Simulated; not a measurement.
C8H12AuN4 (relaxed from a model of [Au(NCMe)4]+, whose bonding it doesn't keep). The state is a doublet with charge 0. Geometry PBE-D4/def2-SVP, that of the charge +1 singlet; atoms count from 1.

```
atom    x (Å)    y (Å)    z (Å)
 Au1  -0.3686   0.6093   1.6259
  N2  -2.2071  -0.0875   1.4627
  C3  -3.3093  -0.4486   1.3522
  C4  -4.6798  -0.8925   1.2181
  H5  -5.3517  -0.0153   1.1239
  H6  -4.9777  -1.4797   2.1102
  H7  -4.7872  -1.5271   0.3154
  N8   0.3979  -1.2515  -0.8230
  C9   0.8650  -2.3124  -0.9921
 C10   1.4459  -3.6307  -1.2032
 H11   2.4078  -3.5459  -1.7468
 H12   0.7591  -4.2642  -1.7992
 H13   1.6323  -4.1298  -0.2314
 N14   1.4483   1.3218   1.9202
 C15   2.4939   1.8120   2.0747
 C16   3.7889   2.4273   2.2682
 H17   3.7303   3.5078   2.0262
 H18   4.5398   1.9498   1.6069
 H19   4.1107   2.3110   3.3228
 N20  -0.6102   2.3541  -0.6261
 C21  -0.4562   1.9624  -1.7191
 C22  -0.2579   1.4384  -3.0609
 H23  -0.0024   0.3621  -2.9894
 H24   0.5670   1.9741  -3.5708
 H25  -1.1788   1.5551  -3.6655
```

In the def2 sets Au takes a core potential; there is no spin–orbit coupling. In the doublet geometry the species has come apart into loosely held pieces.

Estimate the Mulliken populations from the PBE0/def2-TZVP orbitals of the program.


| atom | charge (e) | spin (α − β) | d electrons |
| --- | --- | --- | --- |
| Au1 | 0.05 | 0.16 | 9.47 |
| N2 | -0.13 | 0.09 | – |
| C3 | -0.07 | 0.28 | – |
| C4 | -0.28 | -0.03 | – |
| H5 | 0.15 | 0.04 | – |
| H6 | 0.16 | 0.00 | – |
| H7 | 0.14 | 0.03 | – |
| N8 | -0.11 | 0.01 | – |
| C9 | -0.13 | 0.02 | – |
| C10 | -0.25 | -0.02 | – |
| H11 | 0.16 | 0.00 | – |
| H12 | 0.16 | 0.00 | – |
| H13 | 0.16 | 0.01 | – |
| N14 | -0.13 | 0.09 | – |
| C15 | -0.07 | 0.27 | – |
| C16 | -0.27 | -0.03 | – |
| H17 | 0.15 | 0.02 | – |
| H18 | 0.14 | 0.04 | – |
| H19 | 0.16 | 0.00 | – |
| N20 | -0.12 | 0.00 | – |
| C21 | -0.10 | 0.00 | – |
| C22 | -0.26 | 0.00 | – |
| H23 | 0.18 | 0.00 | – |
| H24 | 0.16 | 0.00 | – |
| H25 | 0.16 | 0.00 | – |
Mulliken values depend strongly on the basis.

Where does the spin sit?

Summed by element: Au 0.16, N 0.20, C 0.48, H 0.15, of 1 unpaired in all. Largest on single atoms: C3 0.28, C15 0.27, Au1 0.16.

And the Mayer bond orders between heavy atoms (over 0.3)?

Au1–N2 0.83 (1.97 Å); Au1–N14 0.82 (1.97 Å); N2–C3 2.34 (1.17 Å); C3–C4 1.02 (1.45 Å); N8–C9 2.88 (1.17 Å); C9–C10 0.98 (1.46 Å); N14–C15 2.34 (1.17 Å); C15–C16 1.02 (1.45 Å); N20–C21 2.88 (1.17 Å); C21–C22 0.99 (1.45 Å).
